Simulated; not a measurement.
Reactions of `[CH3][Al]([Cl])[BH]O`.

Calculated with an electronic-structure code (gas phase, PBE0-D4/def2-TZVP geometries, no zero-point term in ΔE). CCSD(T)/CBS adds triple-zeta CCSD(T) − MP2 to the extrapolated MP2 energy (def2 sets, frozen cores). This one scheme is used for every species, atoms too. No spin–orbit coupling; open shells (•) take unrestricted orbitals. Spin–orbit coupling would lower the free atoms: a little for Al, B, C, Cl, O. Elements past krypton have def2 core potentials. Bonds to I are less sure, by a few kJ/mol each and by 10 to 20 or more in all where they break to atoms, as the def2 sets lack core-valence functions. One conformer a species, not always the lowest.

(1) Order these by ΔE at CCSD(T)/CBS, lowest first. (Best estimate.)
A. `[CH3][Al]([Cl])[BH]O` + `CC(C)C(C)S` → `[CH3][Al]([Cl])[BH]S` + `CC(C)C(C)O`
B. `[CH3][Al]([Cl])[BH]O` + H₂S → `[CH3][Al]([SH])[Cl]` + `BO`
C. `[CH3][Al]([Cl])[BH]O` + SiH₄ → `[CH3][Al]([SiH3])[BH]O` + HCl
D. `[CH3][Al]([Cl])[BH]O` → `BC[O][AlH][Cl]`
E. `[CH3][Al]([Cl])[BH]O` + `CC(C)I` → `[CH3][Al]([Cl])[I]` + `CC(C)BO`
F. `[CH3][Al]([Cl])[BH]O` → Al• + B• + C• + Cl• + 5 H• + O•
G. `[CH3][Al]([Cl])[BH]O` + `[SiH3]S` → `OBS[SiH3]` + `[CH3][AlH][Cl]`
H. `[CH3][Al]([Cl])[BH]O` + `[AlH2][SiH3]` → `OB[SiH2][AlH2]` + `[CH3][AlH][Cl]`

Largest T1 diagnostic: 0.018, for Al•.

Results:

(1) E (-52.2 kcal/mol), B (-37.3 kcal/mol), G (-25.1 kcal/mol), H (-4.9 kcal/mol), A (+12.2 kcal/mol), D (+17.1 kcal/mol), C (+41.9 kcal/mol), F (+867.1 kcal/mol).

Wall-clock times of runs on species here (2 to 18 atoms): PBE0-D4/def2-TZVP relaxation (19 runs), 0.6 s to 3.3 min each on 2 to 4 threads, plus one NVIDIA H100 GPU for 2 of the runs; PBE0-D4/def2-TZVP vibrational analysis (15 runs), 1.5 s to 4.4 min each on 2 to 4 threads. They ran on various AMD EPYC, Arm Neoverse and Intel Xeon processors (where recorded). Some hosts and some GPUs were shared, so the times are rough. The program was a development build.
